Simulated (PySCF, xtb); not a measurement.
Si(Cl)(F)2(NCO) (CClF2NOSi), SMILES Cl[Si](F)(F)N=C=O.

Geometry: B3LYP-D3(BJ)/def2-SVP. Other conformers were not sampled.

These are IEF-PCM-ωB97X/def2-SVP (PySCF) values and carry that method's errors.

The values are the electrostatic part of the solvation free energy, E(continuum) − E(gas) at the gas-phase geometry, in a cavity of scaled van der Waals radii (PySCF's table); cavitation and dispersion terms are not included. In vacuum the orbital gap is 14.21 eV. The dipole moment in vacuum is 0.50 D.

Computed values in water (ε = 78.36), acetone (ε = 20.49), N,N-dimethylformamide (ε = 37.22):
```json
[
 {"solvent": "water", "ε": "78.36", "ΔG(elec) (kcal/mol)": "-2.7", "dipole (D)": "0.54", "gap (eV)": "14.23"},
 {"solvent": "acetone", "ε": "20.49", "ΔG(elec) (kcal/mol)": "-2.5", "dipole (D)": "0.54", "gap (eV)": "14.23"},
 {"solvent": "N,N-dimethylformamide", "ε": "37.22", "ΔG(elec) (kcal/mol)": "-2.6", "dipole (D)": "0.54", "gap (eV)": "14.23"}
]
```

For comparison, GFN2-xTB/ALPB(water) (xtb, at the GFN2-xTB geometry, all terms of that model) gives 1.7 kcal/mol.
